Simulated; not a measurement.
Input (B3LYP/def2-TZVPD):

Input:
```yaml
crystal:
  periodic: [false, false, false]
  atoms:
    - {symbol: Sb, position_ang: [0.06926109, -0.44654854, 0.01206463]}
    - {symbol: I, position_ang: [-2.80034917, -1.40392318, 0.00871893]}
    - {symbol: I, position_ang: [-0.36021384, 2.32241440, -0.06274586]}
    - {symbol: I, position_ang: [3.09391554, -0.48879357, 0.04241756]}
basis:
  gaussian:
    orbitals: def2-TZVPD
hamiltonian:
  xc: {name: B3LYP}
total_charge: -1
magnetization: {spin_polarized: true, initial_magnetization: 1}
output: {forces: true}
```

End of the output:

```
mean field: 2.86 GiB planned
mean field evaluation 1: about -30854.8807 eV, gradient 1.4e1 eV
mean field evaluation 2: about -30849.8367 eV, gradient 3.4e1 eV
mean field evaluation 4: about -30856.1369 eV, gradient 1.1e0 eV
mean field evaluation 8: about -30856.1443 eV, gradient 3.9e-2 eV
mean field evaluation 16: about -30856.8487 eV, gradient 3.8e-4 eV
mean field -30856.84871003 eV, -1133.9682745702 hartree, gradient 2.3e-5 eV, S^2 0.753236; 0 other end points of the search recorded, 0 dependent functions left out
the calculation of the forces begins
reference -30856.84899715 eV, -1133.9682851219 hartree; 50, 49 occupied and 183, 184 virtual orbitals, 1812 factors
Total energy: -30856.84899715 eV, -1133.9682851219 hartree
Atom 0 at     0.069261    -0.446549     0.012065 Å, force     0.000334    -0.002154     0.000058 eV/Å
Atom 1 at    -2.800349    -1.403923     0.008719 Å, force    -0.037958    -0.040068     0.000655 eV/Å
Atom 2 at    -0.360214     2.322414    -0.062746 Å, force    -0.010686     0.068895    -0.001861 eV/Å
Atom 3 at     3.093916    -0.488794     0.042418 Å, force     0.048310    -0.026674     0.001148 eV/Å
Dipole moment:    -0.033180     0.213922    -0.005780 e Å
```
